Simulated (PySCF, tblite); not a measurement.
CH3NSi and ammonia

A gas-phase complex of CH3NSi and ammonia; neutral, singlet. The structure comes from a short search (6 tight-binding starts) and was relaxed by PBE0-D3(BJ)/def2-SVPD; another way of binding may lie lower. No frequency run checks that it is a minimum.

Parts: 1 = CH3NSi (N#C[SiH3]), atoms 1–6; 2 = ammonia (N), atoms 7–10.

Coordinates in Å:
```
Si1    -0.353    0.415    0.280
C2     -0.299   -0.216   -1.474
N3     -0.273   -0.597   -2.568
H4     -1.183    1.642    0.351
H5      1.066    0.781    0.575
H6     -0.768   -0.673    1.200
N7     -3.076   -0.351   -0.504
H8     -3.397   -1.225   -0.098
H9     -3.802    0.343   -0.346
H10    -2.999   -0.493   -1.508
```

```tsv
contact	kind (by geometry)	distance (Å)	angle (°)
H5–Si1···N7	tetrel bond	2.935	176
```

Interaction energies are complex less parts, with the parts frozen as they stand in it; counterpoise-corrected, in kcal/mol (PySCF).

(1) How strongly do the parts interact, level by level?

(2) What holds them together? Decompose the wB97M-D3(BJ)/def2-TZVPD energy: frozen parts, their antisymmetrised product, then relaxation.

The parts were also relaxed and run alone, at the levels used for the complex: shieldings by PBE0/pcSseg-2; core levels by delta-SCF with SCAN, pcX-2 on the ionised atom and pcseg-1 elsewhere, spin-free X2C (2p3/2 is the spin-free 2p value less a third of a first-order spin-orbit splitting).

(3) What does binding change?

Answers

(1) 
```csv
level,interaction,superposition error removed
wB97M-D3(BJ)/def2-TZVPD,-6.35,-0.26
PBE0-D3(BJ)/def2-TZVPD,-6.27,-0.23
```

(2) electrostatic -12.7, Pauli repulsion +12.9, orbital relaxation -5.0, dispersion correction -1.9 kcal/mol, which sum to the value before the counterpoise correction; the Pauli term holds the exchange-correlation of the frozen density too. Of the attraction, 65 % is electrostatic, 25 % is orbital relaxation, 10 % is dispersion correction.

(3) 
| property | alone | in the complex | change |
| --- | --- | --- | --- |
| H5–Si1 bond (Å) | 1.486 | 1.495 | +0.009 |
| shielding of Si1 (ppm) | 440.3 | 442.1 | +1.8 |
| shielding of N7 (ppm) | 262.5 | 237.2 | -25.3 |
| shielding of H5 (ppm) | 27.11 | 27.15 | +0.04 |
| Si1 2p3/2 core level (eV) | 108.35 | 107.59 | -0.76 |
| C2 1s core level (eV) | 292.11 | 291.61 | -0.50 |
| N7 1s core level (eV) | 405.54 | 405.85 | +0.30 |

The core-hole state of C2 is spin-contaminated (⟨S²⟩ 0.83 against 0.75 for a pure doublet), so that value and differences from it are less sure.

The 4 runs behind this took 100 s in all, one thread each of Arm Neoverse V2 on a shared host, launched as `OMP_NUM_THREADS=1 python cluster_run.py task.json out`.
